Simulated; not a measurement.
Results of a calculation; reference values are marked as such.
Task: Coulomb parameter of the 5d shell of the tungsten ion W+ in the model configuration [Xe] 4f14 5d3 6s1 6p1, as a second difference U = [E(n + 1) + E(n - 1) - 2 E(n)] / (1)^2 with all orbitals relaxed. "Bare": the charge of the atom changes with n. "Screened": the 6p shell takes up the change at fixed total charge, which measures U(5d,5d) + U(6p,6p) - 2 U(5d,6p). Code: a radial shooting solver on a logarithmic mesh with Libxc functionals. Model: scalar-relativistic Kohn-Sham, LDA (Slater exchange, Perdew-Wang correlation), spin-unpolarised, spherical densities, finite nucleus; Fermi nuclear charge, rms radius 5.3658 fm. Estimate both.

Result: U(bare) = 9.813 eV, U(screened by 6p) = 1.871 eV, against the Slater integral F0(5d,5d) = 13.251 eV with frozen orbitals.

Run times: 5 timed runs behind this took 0.15 to 0.16 s of wall time each (median 0.15 s), on one thread of AMD EPYC 7R43. The hosts were shared with other jobs, which can slow a run.
